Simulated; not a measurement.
The same group exchange along the group B, Al, Ga, In.

Program: an electronic-structure code. Geometries: PBE0-D4/def2-TZVP. ΔE: electronic, gas phase. CCSD(T)/CBS adds triple-zeta CCSD(T) − MP2 to the extrapolated MP2 energy (def2 sets, frozen cores). DFT in def2-TZVPP. Elements past krypton have def2 core potentials. For Ga, In outer-core shells are correlated without core-valence functions, which leaves a few kJ/mol of doubt a bond. Scalar relativity is left out up to krypton. One conformer a species, not always the lowest.

| reaction | r2SCAN-D4 (kJ/mol) | ωB97X-V (kJ/mol) |
| --- | --- | --- |
| `CSB(Cl)Cl` + `Cl[SiH]1CS1` → `C[Si]1(Cl)CS1` + `SB(Cl)Cl` | -58 | -57 |
| `C[S][Al]([Cl])[Cl]` + `Cl[SiH]1CS1` → `C[Si]1(Cl)CS1` + `[SH][Al]([Cl])[Cl]` | -75 | -72 |
| `C[S][Ga]([Cl])[Cl]` + `Cl[SiH]1CS1` → `C[Si]1(Cl)CS1` + `[SH][Ga]([Cl])[Cl]` | -70 | -68 |
| `C[S][In]([Cl])[Cl]` + `Cl[SiH]1CS1` → `C[Si]1(Cl)CS1` + `[SH][In]([Cl])[Cl]` | -72 | -71 |

Question: Give the CCSD(T)/CBS values in the same order. (Best estimate.)

Answer: the program gave: -57, -73, -67, -70 kJ/mol.

Largest T1 diagnostic: 0.013, for `[SH][In]([Cl])[Cl]`.

Wall-clock times of runs on species here (5 to 10 atoms): PBE0-D4/def2-TZVPP single point (10 runs), 1.6 to 17 s each; PBE0-D4/def2-TZVP vibrational analysis (9 runs), 32 s to 4.3 min each. They ran on 2 to 4 threads of various AMD EPYC and Arm Neoverse processors (where recorded). Some hosts were shared with other jobs. The program was a development build.
